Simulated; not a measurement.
Relaxation of ZnH2 (intended: bonds Zn1–H2, Zn1–H3; every atom displaced at random, sigma 0.30 A). Method: frozen-core CCSD(T)/def2-TZVP, unrestricted.

Input:
```yaml
crystal:
  periodic: [false, false, false]
  atoms:
    - { symbol: Zn, position_ang: [-0.1741, 0.0913, -0.3139] }
    - { symbol: H, position_ang: [0.4933, -1.4702, 0.4804] }
    - { symbol: H, position_ang: [-0.3192, 1.3788, -0.1664] }
basis:
  gaussian: { orbitals: def2-TZVP }
correlation:
  method: ccsd_t
scf:
  omitted_lower_state_checks: [cluster_reference, increment]
magnetization:
  spin_polarized: true
  initial_magnetization: 2
relax:
  f_tol: 0.004
  max_steps: 150
  escape_saddle: false
```

Output:

```
[...]
these checks for a lower state are left out or cut short: starts, cluster_reference, orbital_swaps, neighbouring_geometries, increment
integrals: 0.04 GiB planned
544 factors; integrals over basis functions are off by at most 1.4e-3 eV
mean field: 0.13 GiB planned
mean field -48404.47296876 eV, -1778.8315718718 hartree, gradient 2.0e-6 eV, S^2 2.030665; 0 other end points of the search recorded, 0 dependent functions left out
5 core orbitals not correlated
reference -48404.47296876 eV, -1778.8315718718 hartree; 12, 10 occupied and 43, 45 virtual orbitals, 544 factors
densities: 0.30 GiB planned
second order -18.06648215 eV of doubles, -0.00000000 eV of singles
coupled cluster: 0.24 GiB planned
cycle   1  -15.12813087 eV  change     2.9e0 eV  update   1.4e-1  0.38 s
cycle   2  -16.09720938 eV  change   -9.7e-1 eV  update   6.9e-2  0.37 s
cycle   3  -16.29663718 eV  change   -2.0e-1 eV  update   2.5e-2  0.40 s
cycle   4  -16.24598450 eV  change    5.1e-2 eV  update   1.0e-2  0.41 s
cycle   5  -16.23994152 eV  change    6.0e-3 eV  update   4.0e-3  0.39 s
cycle   6  -16.24702223 eV  change   -7.1e-3 eV  update   1.6e-3  0.37 s
cycle   7  -16.24709931 eV  change   -7.7e-5 eV  update   7.2e-4  0.38 s
cycle   8  -16.24651497 eV  change    5.8e-4 eV  update   2.7e-4  0.41 s
cycle   9  -16.24680358 eV  change   -2.9e-4 eV  update   9.7e-5  0.39 s
cycle  10  -16.24681343 eV  change   -9.9e-6 eV  update   3.8e-5  0.38 s
cycle  11  -16.24673039 eV  change    8.3e-5 eV  update   1.6e-5  0.39 s
cycle  12  -16.24674451 eV  change   -1.4e-5 eV  update   7.5e-6  0.38 s
cycle  13  -16.24676073 eV  change   -1.6e-5 eV  update   3.1e-6  0.36 s
cycle  14  -16.24675240 eV  change    8.3e-6 eV  update   1.2e-6  0.36 s
perturbative tasks: 0 of 43680
perturbative tasks: 2184 of 43680
perturbative tasks: 4368 of 43680
perturbative tasks: 6552 of 43680
perturbative tasks: 8736 of 43680
perturbative tasks: 10920 of 43680
perturbative tasks: 13104 of 43680
perturbative tasks: 15288 of 43680
perturbative tasks: 17472 of 43680
perturbative tasks: 19656 of 43680
perturbative tasks: 21840 of 43680
perturbative tasks: 24024 of 43680
perturbative tasks: 26208 of 43680
perturbative tasks: 28392 of 43680
perturbative tasks: 30576 of 43680
perturbative tasks: 32760 of 43680
perturbative tasks: 34944 of 43680
perturbative tasks: 37128 of 43680
perturbative tasks: 39312 of 43680
perturbative tasks: 41496 of 43680
perturbative correction -0.31143345 eV, -0.0114449681 hartree
the calculation of the forces begins
mean field evaluation 128: about -48404.4709 eV, gradient 1.1e-2 eV
relax step  11: F+E_penalty+E_count = -48421.03115461 eV  Δ(F+E_penalty+E_count) = -3.242e-4 eV  max|allowed force component| = 1.146e-2 eV/Å  Δτ_max = 0.0104 Å  (35 SCF iters, accepted)
these checks for a lower state are left out or cut short: starts, cluster_reference, orbital_swaps, neighbouring_geometries, increment
integrals: 0.04 GiB planned
544 factors; integrals over basis functions are off by at most 1.4e-3 eV
mean field: 0.13 GiB planned
mean field -48404.47177120 eV, -1778.8315278622 hartree, gradient 1.1e-6 eV, S^2 2.030646; 0 other end points of the search recorded, 0 dependent functions left out
5 core orbitals not correlated
reference -48404.47177120 eV, -1778.8315278622 hartree; 12, 10 occupied and 43, 45 virtual orbitals, 544 factors
densities: 0.30 GiB planned
second order -18.06815232 eV of doubles, -0.00000000 eV of singles
coupled cluster: 0.24 GiB planned
cycle   1  -15.12892119 eV  change     2.9e0 eV  update   1.4e-1  0.30 s
cycle   2  -16.09830109 eV  change   -9.7e-1 eV  update   6.9e-2  0.25 s
cycle   3  -16.29773171 eV  change   -2.0e-1 eV  update   2.5e-2  0.28 s
cycle   4  -16.24708878 eV  change    5.1e-2 eV  update   9.9e-3  0.26 s
cycle   5  -16.24103602 eV  change    6.1e-3 eV  update   4.0e-3  0.28 s
cycle   6  -16.24810802 eV  change   -7.1e-3 eV  update   1.6e-3  0.28 s
cycle   7  -16.24818485 eV  change   -7.7e-5 eV  update   7.2e-4  0.37 s
cycle   8  -16.24760039 eV  change    5.8e-4 eV  update   2.7e-4  0.38 s
cycle   9  -16.24788836 eV  change   -2.9e-4 eV  update   9.7e-5  0.37 s
cycle  10  -16.24789855 eV  change   -1.0e-5 eV  update   3.8e-5  0.31 s
cycle  11  -16.24781561 eV  change    8.3e-5 eV  update   1.6e-5  0.23 s
cycle  12  -16.24782968 eV  change   -1.4e-5 eV  update   7.5e-6  0.26 s
cycle  13  -16.24784570 eV  change   -1.6e-5 eV  update   3.0e-6  0.27 s
cycle  14  -16.24783758 eV  change    8.1e-6 eV  update   1.2e-6  0.26 s
perturbative tasks: 0 of 43680
perturbative tasks: 2184 of 43680
perturbative tasks: 4368 of 43680
perturbative tasks: 6552 of 43680
perturbative tasks: 8736 of 43680
perturbative tasks: 10920 of 43680
perturbative tasks: 13104 of 43680
perturbative tasks: 15288 of 43680
perturbative tasks: 17472 of 43680
perturbative tasks: 19656 of 43680
perturbative tasks: 21840 of 43680
perturbative tasks: 24024 of 43680
perturbative tasks: 26208 of 43680
perturbative tasks: 28392 of 43680
perturbative tasks: 30576 of 43680
perturbative tasks: 32760 of 43680
perturbative tasks: 34944 of 43680
perturbative tasks: 37128 of 43680
perturbative tasks: 39312 of 43680
perturbative tasks: 41496 of 43680
perturbative correction -0.31155585 eV, -0.0114494664 hartree
the calculation of the forces begins
relax step  12: F+E_penalty+E_count = -48421.03116463 eV  Δ(F+E_penalty+E_count) = -1.002e-5 eV  max|allowed force component| = 2.436e-3 eV/Å  Δτ_max = 0.0015 Å  (29 SCF iters, accepted)
these checks for a lower state are left out or cut short: cluster_reference, increment
integrals: 0.04 GiB planned
544 factors; integrals over basis functions are off by at most 1.4e-3 eV
mean field: 0.13 GiB planned
mean field -48404.47177120 eV, -1778.8315278622 hartree, gradient 1.1e-6 eV, S^2 2.030646; 1 other end points of the search recorded, 0 dependent functions left out
5 core orbitals not correlated
reference -48404.47177120 eV, -1778.8315278622 hartree; 12, 10 occupied and 43, 45 virtual orbitals, 544 factors
densities: 0.30 GiB planned
second order -18.06815232 eV of doubles, -0.00000000 eV of singles
coupled cluster: 0.24 GiB planned
cycle   1  -15.12892119 eV  change     2.9e0 eV  update   1.4e-1  0.25 s
cycle   2  -16.09830109 eV  change   -9.7e-1 eV  update   6.9e-2  0.28 s
cycle   3  -16.29773171 eV  change   -2.0e-1 eV  update   2.5e-2  0.27 s
cycle   4  -16.24708878 eV  change    5.1e-2 eV  update   9.9e-3  0.25 s
cycle   5  -16.24103602 eV  change    6.1e-3 eV  update   4.0e-3  0.23 s
cycle   6  -16.24810802 eV  change   -7.1e-3 eV  update   1.6e-3  0.23 s
cycle   7  -16.24818486 eV  change   -7.7e-5 eV  update   7.2e-4  0.23 s
cycle   8  -16.24760039 eV  change    5.8e-4 eV  update   2.7e-4  0.23 s
cycle   9  -16.24788836 eV  change   -2.9e-4 eV  update   9.7e-5  0.23 s
cycle  10  -16.24789855 eV  change   -1.0e-5 eV  update   3.8e-5  0.24 s
cycle  11  -16.24781561 eV  change    8.3e-5 eV  update   1.6e-5  0.26 s
cycle  12  -16.24782969 eV  change   -1.4e-5 eV  update   7.5e-6  0.25 s
cycle  13  -16.24784570 eV  change   -1.6e-5 eV  update   3.0e-6  0.24 s
cycle  14  -16.24783756 eV  change    8.1e-6 eV  update   1.2e-6  0.26 s
perturbative tasks: 0 of 43680
perturbative tasks: 2184 of 43680
perturbative tasks: 4368 of 43680
perturbative tasks: 6552 of 43680
perturbative tasks: 8736 of 43680
perturbative tasks: 10920 of 43680
perturbative tasks: 13104 of 43680
perturbative tasks: 15288 of 43680
perturbative tasks: 17472 of 43680
perturbative tasks: 19656 of 43680
perturbative tasks: 21840 of 43680
perturbative tasks: 24024 of 43680
perturbative tasks: 26208 of 43680
perturbative tasks: 28392 of 43680
perturbative tasks: 30576 of 43680
perturbative tasks: 32760 of 43680
perturbative tasks: 34944 of 43680
perturbative tasks: 37128 of 43680
perturbative tasks: 39312 of 43680
perturbative tasks: 41496 of 43680
perturbative correction -0.31155585 eV, -0.0114494663 hartree
the calculation of the forces begins
Total energy: -48421.03116461 eV, -1779.4400743458 hartree
Atom 0 at    -0.425091    -0.117421    -0.881449 Å, force    -0.001176    -0.000318    -0.002436 eV/Å
Atom 1 at     0.375804    -0.795079     0.475736 Å, force     0.000632    -0.000065     0.001229 eV/Å
Atom 2 at     0.049287     0.912401     0.405813 Å, force     0.000544     0.000383     0.001207 eV/Å
Dipole moment:    -0.014305    -0.003951    -0.029664 e Å
Checks for a lower state left out: cluster_reference, increment
```

Vibrations at the relaxed geometry, end of the output:

```
perturbative tasks: 10920 of 43680
perturbative tasks: 13104 of 43680
perturbative tasks: 15288 of 43680
perturbative tasks: 17472 of 43680
perturbative tasks: 19656 of 43680
perturbative tasks: 21840 of 43680
perturbative tasks: 24024 of 43680
perturbative tasks: 26208 of 43680
perturbative tasks: 28392 of 43680
perturbative tasks: 30576 of 43680
perturbative tasks: 32760 of 43680
perturbative tasks: 34944 of 43680
perturbative tasks: 37128 of 43680
perturbative tasks: 39312 of 43680
perturbative tasks: 41496 of 43680
perturbative correction -0.31154854 eV, -0.0114491977 hartree
the calculation of the forces begins
Total energy: -48421.03116869 eV, -1779.4400744956 hartree
Atom 0 at    -0.425091    -0.117421    -0.881449 Å, force    -0.001173    -0.000324    -0.002432 eV/Å
Atom 1 at     0.375804    -0.795079     0.475736 Å, force     0.000631    -0.000069     0.001225 eV/Å
Atom 2 at     0.049287     0.912401     0.405813 Å, force     0.000542     0.000393     0.001206 eV/Å
Dipole moment:    -0.014305    -0.003950    -0.029664 e Å
Vibrations: 558.52 996.15 1189.34 cm⁻¹, zero-point energy 0.170107 eV
Checks for a lower state left out: cluster_reference, increment
```

Outcome: the intended bonds are there; minimum. Frozen core orbitals: 5, fewer than the noble-gas cores hold. The multiplicity was held at 3; other spin states were not compared, and one may lie lower. <S²> of the reference = 2.03. Bonds are judged by distance (1.2 times the sum of covalent radii, 1.32 for bridging hydrogen, 1.5 where pieces are held stiffly; atoms across a flat four-ring of two O, N, S or halogen bridges, and doubly bridged s-block atoms, are not joined).
